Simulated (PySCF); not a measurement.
MZn cations for M along the halogens

CCSD(T) with double-zeta basis sets in PySCF, for the lowest determinant that a PBE0 search found; no spin–orbit coupling. De refers to high-spin ground-configuration atoms (the charge goes to the atom of lower measured ionisation energy or higher electron affinity, which is not always the lowest computed limit).

```csv
M,basis,"reference, frozen orbitals",charged atom,state (unpaired electrons),Re (Å),ωe (cm⁻¹),De (eV)
F,x2c-SVPall,"RHF, 6",Zn+,singlet (closed shell),1.733,705,2.72
Cl,x2c-SVPall,"RHF, 10",Zn+,singlet (closed shell),2.078,458,2.49
Br,pcseg-1,"RHF, 14",Zn+,singlet (closed shell),2.206,352,2.33
I,def2-SVP,"RHF, 9",Zn+,singlet (closed shell),2.412,267,1.98
At,def2-SVP,"RHF, 9",At+,singlet (closed shell),2.508,234,n/a
```

The shortest bond is that of ZnF⁺ (1.733 Å), the longest that of ZnAt⁺ (2.508 Å).

The rows differ in basis set, which adds steps of its own.

Relativity is treated differently too: F spin-free X2C; Cl spin-free X2C; Br no relativity; I scalar-relativistic core potentials; At scalar-relativistic core potentials.

De is n/a where a free atom or ion gave no sound limit at this level.

Down a group bonds as a rule get longer and wavenumbers fall, partly through the reduced mass; this series shows no clear exception.

Correlated steps freeze the inner cores (6 to 14 orbitals); shallow outer-core shells are correlated. Correlated levels converge slowly with the basis: in double zeta they bind strong bonds too weakly, by up to about 1 eV, and carry superposition errors of some tenths. These are scalar-relativistic numbers at best; spin–orbit coupling would shift them, the dissociation energy most. For an ion De counts to the pair picked by the measured ionisation energies or electron affinities, which need not be the lowest pair at this level. Where the molecule has an RHF reference, its open-shell atoms are computed with UHF. The CCSD T1 diagnostic is raised in ZnF⁺, a sign that a single reference may not be enough there.
